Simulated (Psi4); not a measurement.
CH$_{6}$AlO$_{4}$Si, doublet, at a GFN2-xTB geometry (such geometries of metal compounds can be far from the true shape) (the spin is typed, not shown lowest).

Psi4 was given this input:
```
memory 2 GB

molecule mol {
0 2
Al   -0.855922    1.614035    1.172263
C    -2.884066    1.744809    1.238651
H    -3.344572    0.872866    1.710662
H    -3.329378    1.847849    0.245586
H    -3.171159    2.622975    1.821002
O     0.009935    0.450993    0.327011
Si    0.767371   -0.730011   -0.524376
O     0.592605   -2.150064    0.233932
O     2.344548   -0.388112   -0.655968
O     0.128881   -0.842499   -2.008105
H    -0.264083   -2.565484    0.221800
H     2.884467   -0.427051    0.127570
H     0.305172   -0.144860   -2.631644
}

set {
  basis sto-3g
  reference uhf
}

energy('ccsd(t)')
print_variables()
```

### Question
Predict the total energy from CCSD(T)/STO-3G in Psi4.

### Answer
-23436.4397 eV

### Question
Predict the SCF-reference <S^2> from CCSD(T)/STO-3G.

### Answer
0.760

### Question
Estimate the MP2 correlation energy that CCSD(T)/STO-3G returns for this input.

### Answer
-0.2420 Eh

### Question
What is the computed coupled-cluster correlation energy (without the perturbative part) (CCSD(T)/STO-3G)?

### Answer
-0.2972 Eh

### Question
Predict the nuclear repulsion energy from CCSD(T)/STO-3G.

### Answer
450.3121 Eh

### Question
Predict the number of basis functions from CCSD(T)/STO-3G.

### Answer
49

These values belong to the state on which the SCF converged, which isn't shown to be the lowest.
